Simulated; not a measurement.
The numbers below are computed, except where a source is named.
Rn+, configuration [Xe] 4f14 5d9 6s2 6p5 5f1 (not the ground configuration).

Level of theory: Dirac Kohn-Sham, HCTH/407, spin-unpolarised, spherical densities, point nucleus; open shells are shared between the two j in proportion to 2j + 1 (a radial shooting solver on a logarithmic mesh with Libxc functionals).

Energy parts (hartree):
total: -23631.5171
kinetic: 28048.2947
electron-nucleus: -60189.9192
Hartree: 8946.7936
exchange-correlation: -436.6862

Orbitals (lengths in bohr, moments of r in powers of bohr; <r^-3> diverges for s and p1/2; r(90%) holds 90 % of the orbital's charge):
orbital      occ.  eigenvalue (hartree)  <r^-3>  r(90%)      <r>
1s1/2           2             -3618.136       -  0.0277  0.01504
2s1/2           2             -659.3431       -  0.0984  0.06250
2p1/2           2             -634.4180       -  0.0857  0.05102
2p3/2           4             -533.3129   27710  0.0982  0.06044
3s1/2           2             -162.3816       -   0.240   0.1625
3p1/2           2             -151.0890       -   0.231   0.1532
3p3/2           4             -128.2046    6678   0.255   0.1703
3d3/2           4             -109.9172    1181   0.229   0.1474
3d5/2           6             -105.1193   942.4   0.236   0.1525
4s1/2           2             -39.34436       -   0.511   0.3562
4p1/2           2             -34.36750       -   0.516   0.3560
4p3/2           4             -28.60244    1694   0.566   0.3912
4d3/2           4             -20.55764   275.9   0.582   0.3917
4d5/2           6             -19.48147   214.8   0.598   0.4027
4f5/2           6              -8.95762   50.03   0.632   0.4029
4f7/2           8              -8.69653   47.19   0.641   0.4087
5s1/2           2              -8.16817       -    1.09   0.7660
5p1/2           2              -6.35441       -    1.15   0.8063
5p3/2           4              -5.12929   357.5    1.27   0.8881
5d3/2         3.6              -2.51075   44.68    1.52    1.036
5d5/2         5.4              -2.33978   34.24    1.57    1.068
6s1/2           2              -1.35804       -    2.53    1.772
6p1/2     1.66667              -0.89128       -    2.93    2.028
6p3/2     3.33333              -0.71790   49.08    3.30    2.276
5f5/2    0.428571              -0.09475  0.4969    9.87    5.354
5f7/2    0.571429              -0.09258  0.3957    10.3    5.700

The highest occupied level is 5f7/2 at -2.519 eV. Summed over all electrons, <r^2> = 99.67 bohr^2, which gives a Langevin (diamagnetic) susceptibility term of -78.9 x 10^-6 cm^3/mol. The density falls to 0.001 e/bohr^3 at r = 4.38 bohr.

The run behind this took 0.38 s on one thread (processor not recorded).
